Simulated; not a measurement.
Relaxation of OTi (multiplicity 1). Method: r2SCAN/def2-TZVP, unrestricted.

Input:
```yaml
crystal:
  periodic: [false, false, false]
  atoms:
    - { symbol: Ti, position_ang: [0.0205, -0.0506, -0.8425] }
    - { symbol: O, position_ang: [-0.0205, 0.0506, 0.8425] }
basis:
  gaussian: { orbitals: def2-TZVP }
hamiltonian:
  xc: r2scan
magnetization:
  spin_polarized: true
  initial_magnetization: 0
relax:
  f_tol: 0.004
  max_steps: 150
  escape_saddle: false
```

Output:

```
[...]
integrals: 0.02 GiB planned
564 factors; their error is unknown
mean field: 0.23 GiB planned
mean field evaluation 1: about -25147.9031 eV, gradient 5.3e1 eV
mean field evaluation 2: about -24962.2001 eV, gradient 1.4e2 eV
mean field evaluation 4: about -25154.3133 eV, gradient 3.4e1 eV
mean field evaluation 8: about -25156.0440 eV, gradient 2.6e1 eV
mean field evaluation 16: about -25159.2993 eV, gradient 5.9e-2 eV
mean field evaluation 32: about -25160.1176 eV, gradient 2.4e-4 eV
mean field evaluation 64: about -25159.1537 eV, gradient 4.7e0 eV
mean field evaluation 96: about -25160.1176 eV, gradient 8.9e-4 eV
mean field evaluation 128: about -25160.1145 eV, gradient 9.6e-2 eV
mean field -25160.11761443 eV, -924.6172681901 hartree, gradient 4.4e-6 eV, S^2 1.002392; 11 other end points of the search recorded, 0 dependent functions left out
the calculation of the forces begins
reference -25160.11764084 eV, -924.6172691605 hartree; 15, 15 occupied and 61, 61 virtual orbitals, 564 factors
relax step   1: F+E_penalty+E_count = -25160.11761443 eV  Δ(F+E_penalty+E_count) = +0.000e0 eV  max|allowed force component| = 3.357e0 eV/Å  Δτ_max = 0.0000 Å  (594 SCF iters, accepted)
these checks for a lower state are left out or cut short: starts, cluster_reference, orbital_swaps, neighbouring_geometries, increment
integrals: 0.02 GiB planned
564 factors; their error is unknown
mean field: 0.23 GiB planned
mean field evaluation 160: about -25160.2450 eV, gradient 2.1e-5 eV
mean field -25160.24504045 eV, -924.6219510099 hartree, gradient 1.1e-7 eV, S^2 0.997108; 1 other end points of the search recorded, 0 dependent functions left out
the calculation of the forces begins
reference -25160.24506677 eV, -924.6219519771 hartree; 15, 15 occupied and 61, 61 virtual orbitals, 564 factors
relax step   2: F+E_penalty+E_count = -25160.24504045 eV  Δ(F+E_penalty+E_count) = -1.274e-1 eV  max|allowed force component| = 1.420e0 eV/Å  Δτ_max = 0.0261 Å  (112 SCF iters, accepted)
these checks for a lower state are left out or cut short: starts, cluster_reference, orbital_swaps, neighbouring_geometries, increment
integrals: 0.02 GiB planned
564 factors; their error is unknown
mean field: 0.23 GiB planned
mean field -25160.26726576 eV, -924.6227677751 hartree, gradient 4.1e-7 eV, S^2 0.992513; 0 other end points of the search recorded, 0 dependent functions left out
the calculation of the forces begins
reference -25160.26729212 eV, -924.6227687437 hartree; 15, 15 occupied and 61, 61 virtual orbitals, 564 factors
relax step   3: F+E_penalty+E_count = -25160.26726576 eV  Δ(F+E_penalty+E_count) = -2.223e-2 eV  max|allowed force component| = 2.048e-1 eV/Å  Δτ_max = 0.0176 Å  (107 SCF iters, accepted)
these checks for a lower state are left out or cut short: starts, cluster_reference, orbital_swaps, neighbouring_geometries, increment
integrals: 0.02 GiB planned
564 factors; their error is unknown
mean field: 0.24 GiB planned
mean field evaluation 192: about -25160.2677 eV, gradient 7.8e-5 eV
mean field -25160.26768171 eV, -924.6227830607 hartree, gradient 1.0e-7 eV, S^2 0.993147; 0 other end points of the search recorded, 0 dependent functions left out
the calculation of the forces begins
reference -25160.26770805 eV, -924.6227840288 hartree; 15, 15 occupied and 61, 61 virtual orbitals, 564 factors
relax step   4: F+E_penalty+E_count = -25160.26768171 eV  Δ(F+E_penalty+E_count) = -4.159e-4 eV  max|allowed force component| = 1.910e-2 eV/Å  Δτ_max = 0.0022 Å  (113 SCF iters, accepted)
these checks for a lower state are left out or cut short: starts, cluster_reference, orbital_swaps, neighbouring_geometries, increment
integrals: 0.02 GiB planned
564 factors; their error is unknown
mean field: 0.23 GiB planned
mean field -25160.26768541 eV, -924.6227831968 hartree, gradient 1.6e-7 eV, S^2 0.993095; 0 other end points of the search recorded, 0 dependent functions left out
the calculation of the forces begins
reference -25160.26771175 eV, -924.6227841649 hartree; 15, 15 occupied and 61, 61 virtual orbitals, 564 factors
relax step   5: F+E_penalty+E_count = -25160.26768541 eV  Δ(F+E_penalty+E_count) = -3.702e-6 eV  max|allowed force component| = 6.541e-4 eV/Å  Δτ_max = 0.0002 Å  (98 SCF iters, accepted)
integrals: 0.02 GiB planned
564 factors; their error is unknown
mean field: 0.23 GiB planned
mean field evaluation 224: about -25160.2709 eV, gradient 6.6e-2 eV
mean field evaluation 256: about -25160.2625 eV, gradient 6.2e-4 eV
mean field evaluation 288: about -25160.2625 eV, gradient 1.4e-6 eV
mean field evaluation 320: about -25160.2677 eV, gradient 1.6e-7 eV
mean field -25160.26768541 eV, -924.6227831968 hartree, gradient 1.6e-7 eV, S^2 0.993095; 13 other end points of the search recorded, 0 dependent functions left out
the calculation of the forces begins
reference -25160.26771175 eV, -924.6227841649 hartree; 15, 15 occupied and 61, 61 virtual orbitals, 564 factors
Total energy: -25160.26771175 eV, -924.6227841649 hartree
Atom 0 at     0.019489    -0.048104    -0.800946 Å, force    -0.000016     0.000039     0.000654 eV/Å
Atom 1 at    -0.019489     0.048104     0.800946 Å, force     0.000016    -0.000039    -0.000654 eV/Å
Dipole moment:     0.016855    -0.041603    -0.692699 e Å
```

Vibrations at the relaxed geometry, end of the output:

```
the calculation of the forces begins
reference -25160.26758821 eV, -924.6227796250 hartree; 15, 15 occupied and 61, 61 virtual orbitals, 564 factors
these checks for a lower state are left out or cut short: stability, starts, cluster_reference, orbital_swaps, neighbouring_geometries, increment
integrals: 0.02 GiB planned
564 factors; their error is unknown
mean field: 0.23 GiB planned
mean field -25160.26756213 eV, -924.6227786664 hartree, gradient 5.4e-6 eV, S^2 0.992827; 0 other end points of the search recorded, 0 dependent functions left out
the calculation of the forces begins
reference -25160.26758846 eV, -924.6227796342 hartree; 15, 15 occupied and 61, 61 virtual orbitals, 564 factors
Total energy: -25160.26774306 eV, -924.6227853153 hartree
Atom 0 at     0.019489    -0.048104    -0.800946 Å, force    -0.000007     0.000018     0.000301 eV/Å
Atom 1 at    -0.019489     0.048104     0.800946 Å, force     0.000007    -0.000018    -0.000301 eV/Å
Dipole moment:     0.016850    -0.041590    -0.692480 e Å
Vibrations: 1059.61 cm⁻¹, zero-point energy 0.065687 eV
```

Outcome: the intended bonds are there; minimum. With <S²> = 0.99, this M_S = 0 solution mixes singlet and triplet and is not a pure singlet. At this level the state lies 10.7 kcal/mol above the end found at multiplicity 3. Bonds are judged by distance (1.2 times the sum of covalent radii, 1.32 for bridging hydrogen, 1.5 where pieces are held stiffly; atoms across a flat four-ring of two O, N, S or halogen bridges, and doubly bridged s-block atoms, are not joined).
